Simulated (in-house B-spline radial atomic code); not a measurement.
Whole-atom quantities along the 82-electron series, configuration [Xe] 4f14 5d10 6s2 6p2. Breit and QED terms are first order and not part of the total energy; the density at the nucleus is averaged over the nuclear charge. Computed with a B-spline radial code for spherical atoms: Dirac-Hartree-Fock, average of the configuration, finite nuclei.

```json
{"ion": "Pb", "Z": "82", "E/Z² (Eh)": "-3.1103", "Σ<r²> (bohr²)": "74.775", "n(0)/Z³ (bohr⁻³)": "4.4718", "Lamb diamagnetic shielding (ppm)": "11455.6", "repulsion over attraction": "0.14537", "Breit energy (eV)": "658.4", "self-energy (eV)": "570.7", "vacuum polarisation (eV)": "-115.57", "Dirac less non-relativistic energy (Eh)": "-1389.71"}
{"ion": "Bi+", "Z": "83", "E/Z² (Eh)": "?", "Σ<r²> (bohr²)": "?", "n(0)/Z³ (bohr⁻³)": "?", "Lamb diamagnetic shielding (ppm)": "?", "repulsion over attraction": "?", "Breit energy (eV)": "?", "self-energy (eV)": "?", "vacuum polarisation (eV)": "?", "Dirac less non-relativistic energy (Eh)": "?"}
{"ion": "Po2+", "Z": "84", "E/Z² (Eh)": "-3.1505", "Σ<r²> (bohr²)": "52.802", "n(0)/Z³ (bohr⁻³)": "4.8659", "Lamb diamagnetic shielding (ppm)": "11914.4", "repulsion over attraction": "0.14319", "Breit energy (eV)": "717.36", "self-energy (eV)": "629.33", "vacuum polarisation (eV)": "-131.29", "Dirac less non-relativistic energy (Eh)": "-1554.39"}
{"ion": "At3+", "Z": "85", "E/Z² (Eh)": "-3.1706", "Σ<r²> (bohr²)": "46.997", "n(0)/Z³ (bohr⁻³)": "5.1029", "Lamb diamagnetic shielding (ppm)": "12147.5", "repulsion over attraction": "0.14201", "Breit energy (eV)": "748.34", "self-energy (eV)": "660.58", "vacuum polarisation (eV)": "-139.94", "Dirac less non-relativistic energy (Eh)": "-1642.82"}
{"ion": "Rn4+", "Z": "86", "E/Z² (Eh)": "-3.1907", "Σ<r²> (bohr²)": "42.506", "n(0)/Z³ (bohr⁻³)": "5.2744", "Lamb diamagnetic shielding (ppm)": "12382.7", "repulsion over attraction": "0.1408", "Breit energy (eV)": "780.31", "self-energy (eV)": "693.19", "vacuum polarisation (eV)": "-148.97", "Dirac less non-relativistic energy (Eh)": "-1735.01"}
{"ion": "Fr5+", "Z": "87", "E/Z² (Eh)": "-3.2108", "Σ<r²> (bohr²)": "38.864", "n(0)/Z³ (bohr⁻³)": "5.5235", "Lamb diamagnetic shielding (ppm)": "12621.3", "repulsion over attraction": "0.13955", "Breit energy (eV)": "813.36", "self-energy (eV)": "727.26", "vacuum polarisation (eV)": "-158.72", "Dirac less non-relativistic energy (Eh)": "-1831.93"}
{"ion": "Ra6+", "Z": "88", "E/Z² (Eh)": "-3.2309", "Σ<r²> (bohr²)": "35.819", "n(0)/Z³ (bohr⁻³)": "5.7762", "Lamb diamagnetic shielding (ppm)": "12862.9", "repulsion over attraction": "0.13827", "Breit energy (eV)": "847.49", "self-energy (eV)": "762.85", "vacuum polarisation (eV)": "-169.07", "Dirac less non-relativistic energy (Eh)": "-1933.34"}
{"ion": "Ac7+", "Z": "89", "E/Z² (Eh)": "-3.2511", "Σ<r²> (bohr²)": "33.218", "n(0)/Z³ (bohr⁻³)": "6.0865", "Lamb diamagnetic shielding (ppm)": "13108.2", "repulsion over attraction": "0.13697", "Breit energy (eV)": "882.76", "self-energy (eV)": "800.04", "vacuum polarisation (eV)": "-180.18", "Dirac less non-relativistic energy (Eh)": "-2039.75"}
{"ion": "Th8+", "Z": "90", "E/Z² (Eh)": "-3.2712", "Σ<r²> (bohr²)": "30.959", "n(0)/Z³ (bohr⁻³)": "6.3194", "Lamb diamagnetic shielding (ppm)": "13356", "repulsion over attraction": "0.13565", "Breit energy (eV)": "919.11", "self-energy (eV)": "838.87", "vacuum polarisation (eV)": "-191.76", "Dirac less non-relativistic energy (Eh)": "-2150.53"}
{"ion": "Pa9+", "Z": "91", "E/Z² (Eh)": "?", "Σ<r²> (bohr²)": "?", "n(0)/Z³ (bohr⁻³)": "?", "Lamb diamagnetic shielding (ppm)": "?", "repulsion over attraction": "?", "Breit energy (eV)": "?", "self-energy (eV)": "?", "vacuum polarisation (eV)": "?", "Dirac less non-relativistic energy (Eh)": "?"}
{"ion": "U10+", "Z": "92", "E/Z² (Eh)": "?", "Σ<r²> (bohr²)": "?", "n(0)/Z³ (bohr⁻³)": "?", "Lamb diamagnetic shielding (ppm)": "?", "repulsion over attraction": "?", "Breit energy (eV)": "?", "self-energy (eV)": "?", "vacuum polarisation (eV)": "?", "Dirac less non-relativistic energy (Eh)": "?"}
{"ion": "Np11+", "Z": "93", "E/Z² (Eh)": "-3.332", "Σ<r²> (bohr²)": "25.631", "n(0)/Z³ (bohr⁻³)": "7.3578", "Lamb diamagnetic shielding (ppm)": "14124.6", "repulsion over attraction": "0.13162", "Breit energy (eV)": "1035.54", "self-energy (eV)": "966.41", "vacuum polarisation (eV)": "-231.87", "Dirac less non-relativistic energy (Eh)": "-2516.1"}
{"ion": "Pu12+", "Z": "94", "E/Z² (Eh)": "-3.3522", "Σ<r²> (bohr²)": "24.207", "n(0)/Z³ (bohr⁻³)": "7.6214", "Lamb diamagnetic shielding (ppm)": "14387.8", "repulsion over attraction": "0.13026", "Breit energy (eV)": "1076.78", "self-energy (eV)": "1012.9", "vacuum polarisation (eV)": "-246.64", "Dirac less non-relativistic energy (Eh)": "-2648.48"}
{"ion": "Am13+", "Z": "95", "E/Z² (Eh)": "-3.3726", "Σ<r²> (bohr²)": "22.915", "n(0)/Z³ (bohr⁻³)": "8.0116", "Lamb diamagnetic shielding (ppm)": "14656.5", "repulsion over attraction": "0.12889", "Breit energy (eV)": "1119.42", "self-energy (eV)": "1061.56", "vacuum polarisation (eV)": "-262.72", "Dirac less non-relativistic energy (Eh)": "-2787.64"}
```

**Question.** Fill in the row of Bi+.

**Answer.** E/Z² (Eh): -3.1304; Σ<r²> (bohr²): 60.95; n(0)/Z³ (bohr⁻³): 4.6677; Lamb diamagnetic shielding (ppm): 11684; repulsion over attraction: 0.14432; Breit energy (eV): 687.39; self-energy (eV): 599.38; vacuum polarisation (eV): -123.2; Dirac less non-relativistic energy (Eh): -1470.14.

**Question.** Fill in the row of Pa9+.

**Answer.** E/Z² (Eh): -3.2914; Σ<r²> (bohr²): 28.974; n(0)/Z³ (bohr⁻³): 6.6893; Lamb diamagnetic shielding (ppm): 13608.7; repulsion over attraction: 0.13432; Breit energy (eV): 956.73; self-energy (eV): 879.5; vacuum polarisation (eV): -204.41; Dirac less non-relativistic energy (Eh): -2267.21.

**Question.** Fill in the row of U10+.

**Answer.** E/Z² (Eh): -3.3116; Σ<r²> (bohr²): 27.21; n(0)/Z³ (bohr⁻³): 6.9213; Lamb diamagnetic shielding (ppm): 13863.7; repulsion over attraction: 0.13298; Breit energy (eV): 995.44; self-energy (eV): 921.94; vacuum polarisation (eV): -217.44; Dirac less non-relativistic energy (Eh): -2388.25.

**Question.** With what power of Z does the column «Σ<r²> (bohr²)» change over this range?

**Answer.** A fit of the logarithm of its size against log Z from Z = 82 to 95 has slope -7.51. Unscreened non-relativistic hydrogenic orbitals would give -2.

Time and hardware: 28 timed runs behind this needed 0.09 to 2.6 s of wall time each (median 0.77 s), on one thread (processor not recorded).
